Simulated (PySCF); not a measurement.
Vertical excitations of a molecule C4H3NO from PySCF with TDDFT-LC-ωPBE/def2-SVPD, as energy in eV (oscillator strength): 5.65 (0.203), 6.18 (0.000), 6.99 (0.000), 7.34 (0.067), 7.56 (0.005), 7.83 (0.009), 7.88 (0.000), 8.15 (0.001), 8.24 (0.014), 8.78 (0.001). Lowest triplet (TDA): 3.11 eV. Geometry optimised at B3LYP-D3(BJ)/def2-SVP. The values are those of a single conformer.

Question: Pick the molecule that these values belong to.
A. C#C[C@@H]1N=CO1
B. C#C/C=N/C=O
C. N#CC1=CCO1
D. O=C1C=CC=N1

Answer: C, N#CC1=CCO1
